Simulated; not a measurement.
Reactions of `C[Si](Cl)(Cl)I`.

Calculated with an electronic-structure code (gas phase, PBE0-D4/def2-TZVP geometries, no zero-point term in ΔE). CCSD(T)/CBS is the MP2 limit (def2-TZVPP, def2-QZVPP) plus CCSD(T) − MP2 in def2-TZVPP, frozen cores. This one scheme is used for every species, atoms too. Open shells (•) are unrestricted, without spin–orbit coupling. Spin–orbit coupling would lower the free atoms: a little for C, Cl, Si; strongly for I. Elements past krypton have def2 core potentials. For I outer-core shells are correlated without core-valence functions, so the limit isn't a true one: a few kJ/mol of doubt a bond, and 10 to 20 or more in all where bonds break to atoms. Each species was taken in one conformer, which may not be the lowest.

```tsv
reaction	HF/CBS(def2) (kJ/mol)	CCSD/CBS(def2) (kJ/mol)
`C[Si](Cl)(Cl)I` → `[CH3]`• + `Cl[Si](Cl)I`•	285	393
`C[Si](Cl)(Cl)I` + `NC(N)O` → `COC(N)N` + `Cl[SiH](Cl)I`	84	100
`C[Si](Cl)(Cl)I` → `ClC[SiH](Cl)I`	178	180
`C[Si](Cl)(Cl)I` + `BBCC` → `C[SiH](Cl)I` + `BBCCCl`	145	151
`C[Si](Cl)(Cl)I` → C• + 2 Cl• + 3 H• + I• + Si•	2035	2682
`C[Si](Cl)(Cl)I` + `C[Si](F)(F)C#N` → `C[Si](Cl)(Cl)C#N` + `C[Si](F)(F)I`	1	4
`C[Si](Cl)(Cl)I` + H₂ → `Cl[SiH](Cl)I` + CH₄	-34	-12
`C[Si](Cl)(Cl)I` + `N=CCl` → `C[Si](Cl)(Cl)Cl` + `N=CI`	-21	-18
`C[Si](Cl)(Cl)I` + `c1ccccc1` → `C[Si](Cl)(Cl)c1ccccc1` + HI	84	79
`C[Si](Cl)(Cl)I` + H₂ → `C[SiH](Cl)Cl` + HI	33	61
```

(1) Give the CCSD(T)/CBS values in the same order. (Estimate.)

Largest T1 diagnostic: 0.012, for `C[Si](F)(F)C#N`.

Answers

(1) The program gave: 401, 101, 179, 152, 2731, 4, -7, -18, 77, 68 kJ/mol.

Wall-clock times of runs on species here (2 to 18 atoms): PBE0-D4/def2-TZVPP single point (22 runs), 0.05 to 8.5 s each on 2 to 6 threads, plus one NVIDIA H100 GPU for one of the runs; PBE0-D4/def2-TZVP vibrational analysis (18 runs), 0.15 s to 2.9 min each on 2 to 4 threads, plus one NVIDIA H100 GPU for one of the runs. They ran on various AMD EPYC, Arm Neoverse and Intel Xeon processors (where recorded). Some hosts and some GPUs were shared with other jobs. The program was a development build.
